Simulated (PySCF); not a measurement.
C₂H₉BFN, neutral, multiplicity 1.

```xyz
14

B      0.0988    -0.1444     0.0000
F      1.4789     0.1535     0.0000
C     -0.4004    -0.8215     1.3736
H     -1.4981    -0.9344     1.4380
H      0.0231    -1.8370     1.4578
H     -0.0661    -0.2676     2.2709
C     -0.4004    -0.8215    -1.3736
H      0.0231    -1.8370    -1.4578
H     -1.4981    -0.9344    -1.4380
H     -0.0661    -0.2676    -2.2709
N     -0.5544     1.4269     0.0000
H     -1.5761     1.4226     0.0000
H     -0.2303     1.9324     0.8283
H     -0.2303     1.9324    -0.8283
```
Charge 0, spin multiplicity 1.

Geometry: B3LYP-D3(BJ)/def2-SVP.

These are KT2/pcSseg-1 in PySCF values and carry that method's errors. Non-relativistic, no solvent.

### Question
Give the absolute GIAO shielding of each atom: isotropic value and principal components (ppm). (The exact figures need the calculation; the answer reports its results.)

### Answer

```tsv
atom	σ(iso)	σ11	σ22	σ33	span
B1	94.9	83.3	100.0	101.3	18.0
F2	345.4	302.5	309.0	424.7	122.2
C3	177.8	169.0	173.8	190.6	21.5
H4	31.7	28.4	29.7	37.0	8.5
H5	31.0	27.4	28.7	36.8	9.4
H6	31.6	28.4	29.3	37.2	8.9
C7	177.8	169.0	173.8	190.6	21.5
H8	31.0	27.4	28.7	36.8	9.4
H9	31.7	28.4	29.7	37.0	8.5
H10	31.6	28.4	29.3	37.2	8.9
N11	198.4	187.4	189.4	218.4	31.0
H12	29.2	24.7	25.9	37.2	12.5
H13	29.1	24.3	26.0	36.9	12.5
H14	29.1	24.3	26.0	36.9	12.5
```
